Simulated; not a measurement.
Results of a calculation; reference values are marked as such.
Trend from Hf3+ to Rn3+: ionisation energy by Delta-SCF between NIST ground configurations, and size. Level of theory: scalar-relativistic Kohn-Sham, PBE, spin-unpolarised, spherical densities, finite nucleus; Fermi nuclear charge, rms radius of each element as measured or else 0.836 A^(1/3) + 0.57 fm (a radial shooting solver on a logarithmic mesh with Libxc functionals).

[
 {"species": "Hf3+", "configuration": "[Xe] 4f14 5d1", "IE (eV)": "32.853", "NIST (eV)": "33.37", "kind": "semi-emp.", "-e(HOMO) (eV)": "27.127 (5d)", "outermost": "5d", "<r> outermost (bohr)": "1.94"},
 {"species": "Ta3+", "configuration": "[Xe] 4f14 5d2", "IE (eV)": "35.043", "NIST (eV)": "35", "kind": "theory", "-e(HOMO) (eV)": "29.129 (5d)", "outermost": "5d", "<r> outermost (bohr)": "1.84"},
 {"species": "W3+", "configuration": "[Xe] 4f14 5d3", "IE (eV)": "37.212", "NIST (eV)": "38.2", "kind": "semi-emp.", "-e(HOMO) (eV)": "31.109 (5d)", "outermost": "5d", "<r> outermost (bohr)": "1.76"},
 {"species": "Re3+", "configuration": "[Xe] 4f14 5d4", "IE (eV)": "39.358", "NIST (eV)": "39", "kind": "theory", "-e(HOMO) (eV)": "33.061 (5d)", "outermost": "5d", "<r> outermost (bohr)": "1.68"},
 {"species": "Os3+", "configuration": "[Xe] 4f14 5d5", "IE (eV)": "41.480", "NIST (eV)": "41", "kind": "theory", "-e(HOMO) (eV)": "34.985 (5d)", "outermost": "5d", "<r> outermost (bohr)": "1.61"},
 {"species": "Ir3+", "configuration": "[Xe] 4f14 5d6", "IE (eV)": "43.577", "NIST (eV)": "40", "kind": "theory", "-e(HOMO) (eV)": "36.886 (5d)", "outermost": "5d", "<r> outermost (bohr)": "1.54"},
 {"species": "Pt3+", "configuration": "[Xe] 4f14 5d7", "IE (eV)": "45.654", "NIST (eV)": "43", "kind": "theory", "-e(HOMO) (eV)": "38.766 (5d)", "outermost": "5d", "<r> outermost (bohr)": "1.49"},
 {"species": "Au3+", "configuration": "[Xe] 4f14 5d8", "IE (eV)": "47.713", "NIST (eV)": "45", "kind": "theory", "-e(HOMO) (eV)": "40.629 (5d)", "outermost": "5d", "<r> outermost (bohr)": "1.43"},
 {"species": "Hg3+", "configuration": "[Xe] 4f14 5d9", "IE (eV)": "49.758", "NIST (eV)": "48.6", "kind": "exp.", "-e(HOMO) (eV)": "42.479 (5d)", "outermost": "5d", "<r> outermost (bohr)": "1.39"},
 {"species": "Tl3+", "configuration": "[Xe] 4f14 5d10", "IE (eV)": "51.790", "NIST (eV)": "51.14", "kind": "exp.", "-e(HOMO) (eV)": "44.319 (5d)", "outermost": "5d", "<r> outermost (bohr)": "1.34"},
 {"species": "Pb3+", "configuration": "[Xe] 4f14 5d10 6s1", "IE (eV)": "42.684", "NIST (eV)": "42.333", "kind": "exp.", "-e(HOMO) (eV)": "37.472 (6s)", "outermost": "6s", "<r> outermost (bohr)": "2.10"},
 {"species": "Bi3+", "configuration": "[Hg]", "IE (eV)": "45.385", "NIST (eV)": "45.4", "kind": "exp.", "-e(HOMO) (eV)": "39.980 (6s)", "outermost": "6s", "<r> outermost (bohr)": "2.01"},
 {"species": "Po3+", "configuration": "[Hg] 6p1", "IE (eV)": "34.602", "NIST (eV)": "36", "kind": "theory", "-e(HOMO) (eV)": "29.985 (6p)", "outermost": "6p", "<r> outermost (bohr)": "2.36"},
 {"species": "At3+", "configuration": "[Hg] 6p2", "IE (eV)": "37.120", "NIST (eV)": "39.650", "kind": "semi-emp.", "-e(HOMO) (eV)": "32.307 (6p)", "outermost": "6p", "<r> outermost (bohr)": "2.26"},
 {"species": "Rn3+", "configuration": "[Hg] 6p3", "IE (eV)": "39.593", "NIST (eV)": "37", "kind": "theory", "-e(HOMO) (eV)": "34.585 (6p)", "outermost": "6p", "<r> outermost (bohr)": "2.16"}
]

Reference values: NIST Atomic Spectra Database (exp. = measured, semi-emp. = semi-empirical, theory = theoretical value adopted there). Spin polarisation and multiplet splitting are left out, so open shells lie too high by an amount that depends on their filling. Spin-orbit splitting is averaged out at the scalar-relativistic level.

Beside tabulated values, note that spin-unpolarised runs miss the spin-polarisation part of the exchange energy of open shells, and scalar-relativistic runs lack spin-orbit coupling.

Time and hardware: 30 timed runs behind this took 0.18 to 0.2 s of wall time each (median 0.19 s), on one thread (processor not recorded).
